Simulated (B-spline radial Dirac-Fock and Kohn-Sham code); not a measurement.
## Total conversion coefficients of Ac against transition energy

Model: a Dirac-Hartree-Slater potential of the neutral atom with a Latter tail (no hole, which puts coefficients of high multipoles low close above an edge), finite nucleus with surface currents. Program: a B-spline atomic structure program. Subshells within 1 keV of threshold and pair formation are left out.

```csv
energy (keV),E1,E2,E4,M2,M3,M4
10.8,11.0,149000,3.30e+10,491000,4.78e+08,2.04e+11
13.6,5.94,47300,4.84e+09,159000,1.00e+08,2.92e+10
27.9,3.42,5080,2.21e+07,17800,2.54e+06,1.74e+08
32.9,2.22,2260,7.01e+06,8200,874000,4.94e+07
36.9,1.64,1280,3.19e+06,4800,419000,2.08e+07
43,1.09,607,1.13e+06,2370,159000,6.61e+06
45.6,0.935,456,760000,1810,110000,4.27e+06
50,0.731,291,410000,1190,62100,2.17e+06
53.1,0.623,218,275000,906,42800,1.40e+06
64.1,0.377,87.7,79000,389,13600,359000
66.1,0.348,75.7,64600,340,11300,288000
78.8,0.218,32.7,20500,157,3980,83400
100,0.116,10.6,4410,56.4,1010,16200
161,0.155,1.44,222,23.0,110,794
162,0.153,1.41,214,22.5,107,766
200,0.0926,0.632,60.3,10.7,43.0,233
234,0.0641,0.362,24.2,6.21,22.4,102
346,0.0265,0.107,2.95,1.70,4.84,15.4
407,0.0187,0.0685,1.34,1.01,2.65,7.51
423,0.0173,0.0620,1.13,0.897,2.30,6.37
452,0.0151,0.0524,0.837,0.730,1.82,4.81
500,0.0123,0.0410,0.544,0.536,1.27,3.17
868,0.00430,0.0126,0.0776,0.108,0.209,0.398
1000,0.00334,0.00955,0.0515,0.0733,0.136,0.246
1340,0.00201,0.00551,0.0239,0.0337,0.0584,0.0965
1370,0.00194,0.00529,0.0226,0.0318,0.0549,0.0902
1850,0.00117,0.00305,0.0111,0.0147,0.0243,0.0374
2000,0.00103,0.00264,0.00935,0.0121,0.0198,0.0301
```

Question: How fast do they fall between 1370 and 2000 keV?

Answer: As powers of the energy: E1 E^-1.67, E2 E^-1.83, E4 E^-2.33, M2 E^-2.55, M3 E^-2.69, M4 E^-2.91. Within one type (E or M) the higher multipoles fall faster.

Values without a named source are computed, but for edge energies of neutral atoms, which are taken from tables.
